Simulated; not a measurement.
The neon ion Ne2+, 8 electrons, occupied as [He] 2s2 2p4. Method: scalar-relativistic Kohn-Sham, BLYP, spin-polarised, spherical densities, point nucleus; open shells are filled with parallel spins first; computed with a radial shooting solver on a logarithmic mesh with Libxc functionals.

Normalised radial functions P(r) = r R(r), r in bohr:

```
   r/bohr * 2s down, o 2p up, + 2p down (the largest magnitude, 1.13, reaches the edge; | marks zero, & curves that meet)
 0.005016                             & *
 0.006127                             & *
 0.007543                             &  *
 0.009213                             &  *
  0.01134                             &   *
  0.01385                             &   *
  0.01706                             &    *
  0.02083                             &     *
  0.02565                             &      *
  0.03133                             |&      *
  0.03858                             |&        *
  0.04712                             |&         *
  0.05801                             | &        *
  0.07085                             |  &        *
  0.08724                             |   &       *
   0.1066                             |    &     *
   0.1312                             |      &  *
   0.1602                             |      *  &
   0.1973                             | *         +o
    0.241                          *  |              +o
   0.2967                    *        |                  &
   0.3624             *               |                    +o
   0.4461       *                     |                       &
   0.5449   *                         |                        +o
   0.6709  *                          |                        &
   0.8195    *                        |                      &
    1.009        *                    |                  o+
    1.232             *               |              &
    1.517                   *         |         o+
    1.853                       *     |     o+
    2.282                          *  |  o+
    2.787                            *|o+
```

2s down: eigenvalue -75.276 eV, 1 radial node at r = 0.217 bohr, <r> = 0.839 bohr, 90 % of the charge inside 1.33 bohr. 2p up: eigenvalue -56.827 eV, 0 radial nodes, <r> = 0.801 bohr, 90 % of the charge inside 1.35 bohr. 2p down: eigenvalue -52.044 eV, 0 radial nodes, <r> = 0.828 bohr, 90 % of the charge inside 1.40 bohr.

The calculation behind this took 0.12 s of wall time on one thread (processor not recorded).
